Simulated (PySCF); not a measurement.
Electric field gradients and quadrupole coupling constants

Compound: C₆H₁₀OSi.
Cartesian coordinates in Å at the GFN2-xTB level; atoms count from 1:
```
atom  x, y, z in Å
C1    -2.8327    0.8274    0.5171
O2    -2.2832   -0.3899    0.0657
C3    -0.9358   -0.4691   -0.0296
C4    -0.0191    0.4720    0.2501
C5     1.3670    0.0683    0.0407
C6     2.4482    1.0582    0.3295
C7     1.5657   -1.1867   -0.4035
Si8   -0.0753   -2.0623   -0.6242
H9    -3.9128    0.6912    0.5253
H10   -2.5713    1.6505   -0.1552
H11   -2.4845    1.0660    1.5270
H12   -0.2274    1.4702    0.6066
H13    3.4297    0.6339    0.1325
H14    2.4026    1.3713    1.3727
H15    2.3180    1.9468   -0.2884
H16    2.5557   -1.5717   -0.5854
H17   -0.4330   -2.3882   -2.0050
H18   -0.3206   -3.1816    0.2857
```

Field gradients from the PBE0/pcSseg-1 density (PySCF, non-relativistic), principal values in atomic units, ordered |Vxx| ≤ |Vyy| ≤ |Vzz|:

```tsv
atom	Vxx	Vyy	Vzz
O2	-0.3847	-1.4839	1.8686
```

Task: Find the asymmetry η = (Vxx − Vyy)/Vzz and the couplings χ = eQV/h (234.96 MHz × Q in barn × V in au), with Q(17O) = −0.0256 b.

Result: 
```tsv
atom	environment	nucleus	η	χzz (MHz)	χxx (MHz)	χyy (MHz)
O2	ether oxygen	17O	0.59	-11.24	2.31	8.93
```

The tensor is traceless: Vxx + Vyy + Vzz = 0.

Task: What is Vzz at O2 in SI units (1 au = 9.71736 × 10²¹ V/m²)?

Result: 1.8686 au = 18.158 × 10²¹ V/m².

Task: And the gradient at the other heavy atoms, for which no coupling is worked out here?

Result: 
| atom | environment | Vzz (au) | η |
| --- | --- | --- | --- |
| C1 | methoxy carbon | 0.418 | 0.06 |
| C3 | vinylic carbon bearing oxygen | -0.423 | 0.11 |
| C4 | alkene CH carbon | 0.142 | 0.65 |
| C5 | fully substituted alkene carbon | 0.377 | 0.45 |
| C6 | allylic carbon | 0.052 | 0.71 |
| C7 | alkene CH carbon | 0.175 | 0.39 |
| Si8 | SiH2 silicon | 0.342 | 0.22 |

Were the hydrogens deuterons (Q(2H) = 0.00286 b), χzz would run from 110 kHz (H18 and H17) to 230 kHz (H16).

Geometry: GFN2-xTB, one conformer, isolated molecule. GFN2-xTB bond lengths can be off by several hundredths of an ångström, more for odd bonds, and the gradients follow them. A larger basis could move these couplings by a tenth or more.

The PBE0/pcSseg-1 NMR shielding run behind this (18 atoms in its input) took 23 s of wall time on one thread of AMD EPYC 9R14, with a peak memory of 0.85 GiB. The host was shared with other jobs.
